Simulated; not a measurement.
InH2(NMe2) (C₂H₈InN). Total charge 0; singlet. Geometry B3LYP-D4/def2-SVP; atoms count from 1.

```xyz
12

In   -1.360   -1.276    0.895
H    -2.988   -1.023    0.388
H    -0.646   -2.384    2.007
N    -0.011   -0.016    0.002
C     1.407   -0.039    0.281
C    -0.382    1.000   -0.957
H     2.009   -0.223   -0.635
H     1.658   -0.831    1.005
H     1.766    0.924    0.704
H    -1.466    0.983   -1.156
H    -0.124    2.022   -0.605
H     0.137    0.863   -1.930
```

In the def2 sets In takes a core potential; there is no spin–orbit coupling.

(1) Estimate the Mulliken populations from the PBE0/def2-TZVP orbitals of the program.

(2) And the Mayer bond orders between bonded heavy atoms (over 0.3)?

## Answers

(1) 
| atom | charge (e) |
| --- | --- |
| In1 | 0.39 |
| H2 | -0.09 |
| H3 | -0.09 |
| N4 | -0.35 |
| C5 | -0.28 |
| C6 | -0.28 |
| H7 | 0.11 |
| H8 | 0.13 |
| H9 | 0.11 |
| H10 | 0.13 |
| H11 | 0.11 |
| H12 | 0.11 |
Mulliken values and Mayer orders depend strongly on the basis.

(2) In1–N4 1.08 (2.05 Å); N4–C5 1.00 (1.44 Å); N4–C6 1.00 (1.44 Å).
